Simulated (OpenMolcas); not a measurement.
**Pa4+: moving the ligands**

Pa4+ with 6 ligands (fluoride) in trigonal prismatic coordination (D3h) at 2.21 Å, a polar angle of 50.1° against the regular 49.1°. A charge of +0.333 e stands 2.8 Å behind each ligand. Ligand basis ANO-RCC-VDZP.

```yaml
Program: OpenMolcas 26.06
Method: CASSCF
Basis: ANO-RCC-VDZP [8s7p5d3f1g]
Scalar_Hamiltonian: DKH2, point nucleus
Active_space: 1 electron in 7 orbitals (5f)
State_averaging: 2S+1 = 2 odd, 7 roots
Spin-orbit_coupling: state interaction with AMFI integrals over the reference wave functions
```

Runs around this geometry, states (labels of D3, the rotations of D3h). Energies in cm-1 above the lowest state or level, χT in cm3 K/mol.

```csv
R (Å),Ground state,First state of that spin,First gap with spin-orbit (degeneracies),Width of lowest J,χT at 300 K
2.17,2A1,2A2 1248,"2833 (2, 2)",3579,0.468
2.21,2A1,2A2 958.6,"2522 (2, 2)",3221,0.493
2.33,2A1,2A2 424.9,"1887 (2, 2)",2447,0.541
```

Taking the width of the lowest J multiplet as R^-n, n = -ln(2447 / 3579) / ln(2.33 / 2.17) = 5.3 between the shortest and longest distance.

No measured value stands beside these numbers; the geometry was imposed, not optimised, and the real ion may take another.

Run times: 3 timed runs behind this (inputs of 7 atoms) took 58 to 63 s of wall time each, on one thread of Arm Neoverse V1 or Arm Neoverse V2. Launch command: `OMP_NUM_THREADS=1 MOLCAS_MEM=2457 MOLCAS_PROJECT=a pymolcas a.inp > a.log`. The hosts were shared, so the times are rough.
